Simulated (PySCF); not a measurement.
A geometry optimisation on `COC1[C@@H](I)C=1Cl`.

Method: PBE0-D3(BJ)/def2-SVP geometry optimisation, gas phase, def2 core potentials past Kr (PySCF 2.14.0). Start geometry: GFN2-xTB. A driver script takes a list of jobs; this job's settings line and coordinates (Å) are shown.

Input:
```
{"job": {"xc": "PBE0", "basis": "def2-SVP", "d3": "d3bj", "grid": 1, "maxiter": 30, "shake": 0.01, "kind": "geom"}, "charge": 0, "multiplicity": 1}
C      1.876810     0.599290    -0.186630
O      1.085160    -0.554760     0.047430
C     -0.230070    -0.398800    -0.048380
C     -1.258090     0.309190    -0.296170
Cl    -2.064260     1.736540    -0.733310
C     -1.507590    -1.080500     0.172640
I     -2.188980    -1.497540     2.203720
H      2.914270     0.335640    -0.099310
H      1.666270     1.014670    -1.176630
H      1.614550     1.394210     0.554280
H     -1.869950    -1.883780    -0.453290
```

Output:
```
step   0  E = -987.14423790  max force = 0.066388
step   1  E = -987.14553055  max force = 0.022029
step   2  E = -987.14711966  max force = 0.013269
step   3  E = -987.14793061  max force = 0.007547
step   4  E = -987.14836042  max force = 0.006484
step   5  E = -987.14858786  max force = 0.003883
step   6  E = -987.14866502  max force = 0.001783
step   7  E = -987.14869863  max force = 0.000936
step   8  E = -987.14870661  max force = 0.000502
step   9  E = -987.14870780  max force = 0.000162
optimisation converged
```

Energies in Eh; «max force» is the largest Cartesian gradient component in Eh/bohr.

Problem. How much energy does the optimisation release, in kJ/mol?

Solution. E(step 0) − E(last step) = 0.004470 Eh, which is 11.7 kJ/mol.

Problem. Give the first gradient maximum in eV/Å.

Solution. With 1 Eh/bohr = 51.422 eV/Å, 3.414 eV/Å.

Main results: final energy -987.14871 Eh after 9 steps; dipole 4.36 D.

Problem. Estimate the wall time. Hardware: Intel Xeon at 2.50 GHz, one thread, no GPU, shared host with 64 logical CPUs at a one-minute load of 56. And the peak memory of the process?

Solution. About 4.3 min, with 0.53 GiB resident at the peak, the Python interpreter and its libraries included.
Labels such as C1 count atoms from 1, the log's own numbers from 0.
